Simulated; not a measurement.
Results of a calculation; reference values are marked as such.
Correlation energies from several functionals, in hartree. Species: K [Ar] 4s1; Po+ [Hg] 6p3; Rg [Rn] 5f14 6d10 7s1. Level of theory: non-relativistic Kohn-Sham, r2SCAN, spin-polarised, spherical densities, point nucleus; meta-GGA in the generalised Kohn-Sham scheme (a radial shooting solver on a logarithmic mesh with Libxc functionals). Every spin shell is full or empty, so the densities are truly spherical. Functionals are evaluated on that one density, not self-consistently.

[
 {"functional": "PW92", "K": "-1.4888", "Po+": "-8.6982", "Rg": "-12.087"},
 {"functional": "VWN5", "K": "-1.4956", "Po+": "-8.7337", "Rg": "-12.133"},
 {"functional": "PZ", "K": "-1.4862", "Po+": "-8.7045", "Rg": "-12.104"},
 {"functional": "Wigner", "K": "-0.94719", "Po+": "-4.4283", "Rg": "-6.0202"},
 {"functional": "Chachiyo", "K": "-1.4627", "Po+": "-8.6036", "Rg": "-11.968"},
 {"functional": "PBE", "K": "-0.73192", "Po+": "-5.1324", "Rg": "-7.3524"},
 {"functional": "PBEsol", "K": "-0.84970", "Po+": "-5.7411", "Rg": "-8.1644"},
 {"functional": "P86", "K": "-0.83449", "Po+": "-5.7666", "Rg": "-8.2142"},
 {"functional": "PW91", "K": "-0.80020", "Po+": "-5.5055", "Rg": "-7.8515"},
 {"functional": "AM05", "K": "-1.3538", "Po+": "-8.2059", "Rg": "-11.470"},
 {"functional": "TPSS", "K": "-0.73466", "Po+": "-5.1281", "Rg": "-7.3457"},
 {"functional": "revTPSS", "K": "-0.75194", "Po+": "-5.1708", "Rg": "-7.3960"},
 {"functional": "B95", "K": "-0.85512", "Po+": "-6.3708", "Rg": "-9.1883"}
]

Cost: 3 timed runs behind this took 0.45 to 0.89 s of wall time each, on one thread (processor not recorded).
